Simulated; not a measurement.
Consider the formal exchange of groups at a C–Ge bond: `[CH3][Ge]([OH])([F])[F]` + `[F][InH][SiH3]` → `[CH3][In]([F])[SiH3]` + `[OH][GeH]([F])[F]`.

Computed with an electronic-structure code on PBE0-D4/def2-TZVP structures; ΔE is electronic, products minus reactants. CCSD(T)/CBS is the MP2 limit (def2-TZVPP, def2-QZVPP) plus CCSD(T) − MP2 in def2-TZVPP, frozen cores. Functionals use def2-TZVPP. HSE06 is defined as in plane-wave codes. def2 core potentials past Kr. For Ge, In outer-core shells are correlated without core-valence functions, which leaves a few kJ/mol of doubt a bond. Scalar relativity is left out up to krypton. One conformer a species, not always the lowest.

```json
{"level": "HSE06-D4", "ΔE (eV)": "0.24"}
{"level": "CAM-B3LYP", "ΔE (eV)": "0.24"}
```

**Question.** What does CCSD(T)/CBS give? (An estimate is asked.)

**Answer.** Computed: +0.22 eV. The listed levels differ from it by 0.02, 0.02 eV.

Largest T1 diagnostic among the species: 0.016.

In def2-TZVPP, CCSD(T) changes the Hartree–Fock value by −0.08 eV (the triples alone add −0.02 eV) and MP2 changes it by −0.13 eV. From BLYP to BHLYP (50 % exact exchange), in def2-TZVPP and without D4, ΔE moves by +0.07 eV. Leaving LDA and LC-ωPBE aside and taking each functional with its dispersion term where it has one, the values, not all of them listed here, spread over 0.10 eV, from B2PLYP to B97M-V. LDA lies +0.04 eV from PBE without D4.

CCSD(T)/CBS has its own doubt, a few kJ/mol and more with outer-core shells, so smaller differences from it don't rank the levels.

Wall times of runs on species here (6 to 10 atoms): HSE06-D4/def2-TZVPP single point (2 runs), 1.7 to 2.8 s each on 4 threads; PBE0-D4/def2-TZVPP single point (4 runs), 1.6 to 2.8 s each on 2 to 4 threads; PBE0-D4/def2-TZVP relaxation (4 runs), 28 to 85 s each on 2 to 4 threads; PBE0-D4/def2-TZVP vibrational analysis (4 runs), 67 s to 1.7 min each on 2 to 4 threads. The processor was AMD EPYC 7R13 (where recorded). Some hosts were shared with other jobs. The program was a development build.
